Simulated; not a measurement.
Results of a calculation; reference values are marked as such.
Q: Fm II, configuration [Rn] 5f12 7s1. Level of theory: scalar-relativistic Kohn-Sham, PBE, spin-polarised, spherical densities, finite nucleus; open shells are filled with parallel spins first (spin-orbit coupling, left out, can overturn this in heavy ions); Fermi nuclear charge, rms radius 5.89 fm (estimated from 0.836 A^(1/3) + 0.57 fm) (a radial shooting solver on a logarithmic mesh with Libxc functionals). Some entries of the table are withheld. Estimate them.

| orbital | occ. | eigenvalue (hartree) | <r^2> (bohr^2) |
|---|---|---|---|
| 1s up | 1 | -5239.205 | 0.0002050 |
| 1s down | 1 | -5239.205 | 0.0002050 |
| 2s up | 1 | -1012.617 | 0.003027 |
| 2s down | 1 | -1012.616 | 0.003026 |
| 2p up | 3 | -814.0970 | 0.002844 |
| 2p down | 3 | -814.0965 | 0.002844 |
| 3s up | 1 | -262.4638 | 0.01943 |
| 3s down | 1 | -262.4535 | 0.01943 |
| 3p up | 3 | -208.3850 | 0.02161 |
| 3p down | 3 | -208.3740 | 0.02161 |
| 3d up | 5 | -167.3333 | 0.01814 |
| 3d down | 5 | -167.3245 | 0.01814 |
| 4s up | 1 | -70.13297 | 0.08807 |
| 4s down | 1 | -70.12631 | 0.08808 |
| 4p up | 3 | -52.52725 | 0.1054 |
| 4p down | 3 | -52.52172 | 0.1054 |
| 4d up | 5 | -36.88629 | 0.1139 |
| 4d down | 5 | -36.88007 | 0.1139 |
| 4f up | 7 | -21.06958 | 0.1078 |
| 4f down | 7 | -21.05967 | 0.1077 |
| 5s up | 1 | -16.27608 | 0.3594 |
| 5s down | 1 | -16.24562 | 0.3589 |
| 5p up | 3 | -10.63602 | 0.4647 |
| 5p down | 3 | -10.59730 | 0.4641 |
| 5d up | 5 | -5.28761 | 0.6278 |
| 5d down | 5 | -5.24282 | 0.6271 |
| 6s up | 1 | (1) | 1.753 |
| 6s down | 1 | (2) | 1.761 |
| 6p up | 3 | -1.18126 | 2.910 |
| 6p down | 3 | -1.14920 | 2.917 |
| 5f up | 7 | -0.45382 | 1.548 |
| 5f down | 5 | -0.40973 | 1.569 |
| 7s up | 1 | (3) | 13.57 |
| 7s down | 0 | (4) | 13.37 |

A: 
(1) 6s up eigenvalue (hartree): -2.46679
(2) 6s down eigenvalue (hartree): -2.42691
(3) 7s up eigenvalue (hartree): -0.36430
(4) 7s down eigenvalue (hartree): -0.32989

Run time: the calculation behind this took 0.3 s of wall time on one thread (processor not recorded).
